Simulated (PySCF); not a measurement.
Constitutional and geometric isomers with formula C3H5N. Gas-phase values, no solvent. One relaxed conformer stands for each flexible species; it need not be the lowest. Strings in code marks are SMILES. All members: neutral, multiplicity 1. Level: PBE0-D4/def2-TZVP (PySCF). Delta-SCF ions had no search for a lower state.  The removal energy is E(N − 1 electrons) − E(N electrons) at the parent's geometry; ε(HOMO) is measured against the vacuum level.

| species | −ε(HOMO) (eV) | vertical ionisation energy (Delta-SCF) (eV) |
|---|---|---|
| `NC1=CC1` (H–N–C–C torsion 22°) | 5.84 | 8.06 |
| `C=C=CN` (C–C–N–H torsion 143°) | 6.01 | 8.18 |
| `CC#CN` | 6.04 | 8.33 |
| `NC1C=C1` (H–N–C–C torsion 158°) | 6.40 | 8.75 |
| `CC=C=N` | 6.50 | 8.77 |
| `C=C=NC` | 6.61 | 8.83 |
| `N=C1CC1` | 7.10 | withheld |
| `C#CCN` (C–C–N–H torsion 58°) | 7.27 | 9.57 |

### Question
Fit vertical ionisation energy (Delta-SCF) = a + b·x to the 7 complete rows by least squares, with x = −ε(HOMO) in eV. Give a, b and the rms residual, and predict the withheld value.

### Answer
Means of the 7 rows: x̄ = 6.3814, ȳ = 8.6414 eV. Σ(x − x̄)² = 1.4039 and Σ(x − x̄)(y − ȳ) = 1.478, so b = 1.053 and a = ȳ − b·x̄ = 1.922 eV. The rms residual is 0.051 eV. At x = 7.1 the line gives 9.40 eV. The run for `N=C1CC1` gave 9.44 eV, so the line is off by 0.04 eV, within twice the rms residual.

Codes: PySCF.
